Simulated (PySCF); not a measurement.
C₄H₅F₃.
Z-matrix (Å and degrees, PBE0-D3(BJ)/def2-SVP geometry), rows numbered from 1:
```
C 
C   1  1.3317
C   2  1.4956  1  124.31
C   3  1.5098  2  113.04  1   127.72
F   4  1.3359  3  111.06  2   178.71
F   4  1.3391  3  111.49  2    59.02
F   4  1.3347  3  111.86  2   -61.16
H   1  1.0927  2  121.37  3   179.05
H   1  1.0948  2  121.55  3    -0.92
H   2  1.0961  1  119.78  3  -179.38
H   3  1.1030  2  110.82  1  -113.17
H   3  1.0999  2  111.33  1     6.58
```

Linear response at CAM-B3LYP/def2-SVPD (PySCF, frozen core in the response, non-relativistic).

Static isotropic polarisability: 52.34 au (7.76 Å³), principal values 43.4, 48.0, 65.6 au.

(1) What is the polarisability at 1064 nm and at the sodium D line?

(2) What is the isotropic C6 coefficient between two such molecules, C6 = (3/π)∫α(iω)² dω?

(3) Which effective excitation energy ω̄ makes London's formula C6 = (3/4)α²ω̄ exact here?

(4) What molar refraction at the D line follows from R = (4π/3)·N_A·α′, with α′ the polarisability volume?

(5) What does −C6/R⁶ come to at R = 12 Å between centres?

(6) How many electrons N does the Slater–Kirkwood formula C6 = (3/4)·√N·α^(3/2) need to give this C6?

(7) The lowest 6 singlets have (eV, f): 7.54, 0.432; 7.70, 0.041; 8.21, 0.002; 8.29, 0.001; 8.58, 0.014; 9.25, 0.001. What share of the static polarisability do they carry in the sum over states α = Σ f/ω²?

Results:

(1) 52.73 au at 1064 nm (+0.7 %), 53.63 au at 589.3 nm (+2.5 %). The rise at 589.3 nm is 3.37 times that at 1064 nm; a pure ω² law gives 3.26. The lowest singlet lies at 164 nm, shorter than both wavelengths.

(2) 1292 au (Eh·bohr⁶) by a ten-point quadrature over imaginary frequencies, which is 772 eV·Å⁶ or 74.5 J·nm⁶/mol.

(3) ω̄ = 4·C6/(3α²) = 0.629 Eh = 17.1 eV. A one-pole form α(ω) = α/(1 − ω²/ω̄²) fitted to the 1064 nm value gives 13.7 eV. London's choice of the ionisation energy (10.45 eV, ΔSCF at the same level) gives C6 = 789 au, 39 % too low.

(4) α′ = 7.95 Å³ gives R = 20.05 cm³/mol, for isolated, non-vibrating species.

(5) -25 J/mol. This is the leading, orientation-averaged term; C8 and higher terms are left out.

(6) N = (4·C6/3)²/α³ = 20.7; the species has 56 electrons in all.

(7) 6.30 au, 12.0 % of α; the largest term, 5.62 au, is that of the state at 7.54 eV. Their oscillator strengths add up to 0.49. Higher states carry the rest.

One conformer stands for the species.

Cost: of two timed runs behind this (TDDFT CAM-B3LYP/def2-SVPD; inputs of 12 atoms), the shorter took 31 s of wall time and the longer 50 s, on one thread of Arm Neoverse V2 (where recorded). Some hosts were shared, so the times are rough.
